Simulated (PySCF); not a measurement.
The vertical singlet excitations below were computed for one of the candidates. Theory: TDDFT B3LYP/def2-SVPD, vertical, gas phase, core orbitals frozen in the response in PySCF 2.14.0, density-fitted response routines. Geometries: GFN2-xTB, one conformer each.

```tsv
state	E (eV)	f
S1	7.66	0.015
S2	8.23	0.0056
S3	8.46	0.0064
S4	8.52	0.033
S5	8.64	0.016
S6	8.81	0.012
S7	9.04	0.011
S8	9.13	0.013
```

Triplets computed (Tamm–Dancoff): 7.48, 7.94, 8.27 eV.

Orbital energies (eV): HOMO-3 -10.83, HOMO-2 -10.31, HOMO-1 -9.34, HOMO -8.47, LUMO 0.22, LUMO+1 0.75, LUMO+2 0.95.

**Question.** Which structure fits? All have the formula C4H4F4O2.
A. `FC(F)(F)O[C@@H](F)OC=C`
B. `FC(F)(F)[C@@]1(F)COCO1`
C. `F[C@@H]1OC[C@@H](C(F)(F)F)O1`
D. `F[C@@H]1C[C@@H](F)OC(F)(F)O1`
E. `CO/C(=C/F)OC(F)(F)F`

**Answer.** B. Its S1 lies at 7.66 eV; the nearest of the others has S1 at 7.94 eV. S1 is HOMO→LUMO (94%). Löwdin shares by element: HOMO oxygen 52% or more, carbon 20% or more, hydrogen 8% or more (atoms not listed hold the other 20%); LUMO carbon 32% or more, oxygen 10% or more, hydrogen 9% or more (atoms not listed hold the other 49%). At the same level the other candidates give, for their lowest levels:
- `F[C@@H]1C[C@@H](F)OC(F)(F)O1`: 8.32 eV (f 0.002); 8.67 eV (f 0.010); 9.28 eV (f 0.011); 9.43 eV (f 0.005); 9.50 eV (f 0.021); T1 8.16 eV; HOMO -9.16, LUMO 0.05 eV
- `F[C@@H]1OC[C@@H](C(F)(F)F)O1`: 7.94 eV (f 0.001); 8.31 eV (f 0.007); 8.67 eV (f 0.005); 8.79 eV (f 0.014); 8.96 eV (f 0.007); T1 7.77 eV; HOMO -8.77, LUMO 0.14 eV
- `CO/C(=C/F)OC(F)(F)F`: 6.00 eV (f 0.020); 6.33 eV (f 0.001); 6.65 eV (f 0.003); 7.13 eV (f 0.322); 7.56 eV (f 0.009); T1 4.46 eV; HOMO -6.91, LUMO 0.05 eV
- `C=CO[C@H](F)OC(F)(F)F`: 6.87 eV (f 0.111); 7.18 eV (f 0.294); 7.51 eV (f 0.034); 7.73 eV (f 0.006); 8.05 eV (f 0.024); T1 4.40 eV; HOMO -7.62, LUMO -0.51 eV

Without π bonds the low states are Rydberg-like; a valence basis with one diffuse set may place them up to an eV too high.

Timing: 5 timed runs behind this (TDDFT B3LYP/def2-SVPD; inputs of 14 atoms) needed 1.7 to 1.9 min of wall time each (median 1.8 min), on one thread of Arm Neoverse N1. The hosts were shared, so the times are rough.
